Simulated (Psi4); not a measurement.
C₂H₅O₂ (SMILES COC=[OH+]), charge +1, singlet, geometry from GFN2-xTB.

Input for Psi4:
```
memory 2 GB

molecule {
1 1
C    -0.88185762    0.00899774   -0.07418618
O    -0.71974313   -1.14547322    0.45674714
O     0.05802829    0.77784465   -0.34442084
H    -1.87588460    0.39555666   -0.32671543
C     1.43664404    0.47811999   -0.10026343
H     1.82407913    1.26580014    0.54905631
H     1.57697924   -0.50273413    0.35103154
H     1.95211849    0.54352817   -1.06056024
H    -1.51229206   -1.68382867    0.63527512
}

set {
  basis def2-svpd
  scf_type pk
  puream true
  d_convergence 1e-8
}

energy('scf')
print_variables()
```

### Question
What nuclear repulsion energy does Psi4 with HF/def2-SVPD give?

### Answer
131.0713 Eh

### Question
What is the computed total energy (HF/def2-SVPD)?

### Answer
-227.9443 Eh

### Question
What number of basis functions does HF/def2-SVPD give?

### Answer
126
